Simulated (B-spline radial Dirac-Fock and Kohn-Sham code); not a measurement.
# Electron momentum distribution of Pu⁵³⁺: Compton profiles

System: Pu⁵³⁺, 1s2 2s2 2p6 3s2 3p6 3d10 4s2 4p6 4d5.

The computed values come from a radial atomic solver: the impulse approximation on configuration-average Dirac-Fock orbitals. pz is in atomic units of momentum; subshell profiles are per electron, for a selection of subshells; open shells are spread over both j values by their weights.

```
 pz   J total   J 3s1/2   J 4p1/2   J 4d5/2
  0     1.534    0.0554    0.0617    0.0493
0.5     1.531    0.0552    0.0617    0.0493
0.6     1.529    0.0551    0.0617    0.0493
0.8     1.526    0.0549    0.0617    0.0493
  1     1.521    0.0546    0.0616    0.0492
1.2     1.516    0.0542    0.0616    0.0492
1.4     1.509    0.0538    0.0615    0.0492
1.6     1.502    0.0533    0.0614    0.0492
1.8     1.493    0.0528    0.0612    0.0492
  2     1.483    0.0522    0.0610    0.0492
2.5     1.454    0.0505    0.0601    0.0492
  3     1.418    0.0484    0.0587    0.0490
  4     1.329    0.0436    0.0538    0.0482
  5     1.220    0.0381    0.0463    0.0461
  7    0.9832    0.0269    0.0279    0.0369
 10    0.6957    0.0135   0.00936    0.0176
 15    0.4362   0.00499   0.00560   0.00361
 20    0.2813   0.00440   0.00359   0.00297
 30    0.1235   0.00256  0.000488   0.00139
 40   0.06151  0.000713  0.000338  0.000383
 60   0.02066  0.000139  0.000187  3.01e-05
100  0.004961  9.09e-05  2.74e-05    < 1e-6
```

J(0) = 1.534. The 4p3/2 subshell gives the largest part, 17 %.

Mean momentum ⟨p⟩ by subshell (a.u.): 1s1/2 116, 2s1/2 41.2, 2p1/2 53.4, 2p3/2 42.4, 3s1/2 20.7, 3p1/2 24.6, 3p3/2 21.4, 3d3/2 25.5, 3d5/2 24.6, 4s1/2 12.4, 4p1/2 13.9, 4p3/2 12.7, 4d3/2 14.4, 4d5/2 14.1.
